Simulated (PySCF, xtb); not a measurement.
C2H3AlBrCl, SMILES C=[CH][Al]([Cl])[Br].

GFN2-xTB run with xtb 6.7.1 at its own geometry gives an orbital gap of 4.08 eV and a dipole moment of 4.42 D.

Geometry optimised at PBE-D3(BJ)/def2-SVP. The structure was generated by enumeration; whether it is a known compound was not checked. The values are those of a single conformer.

### Question
What does ωB97X/def2-TZVP (PySCF) give? (Estimate from the structure and the level; the computed values follow.)

### Answer
gap 11.04 eV (levels -10.78 and 0.25 eV), dipole 2.22 D.
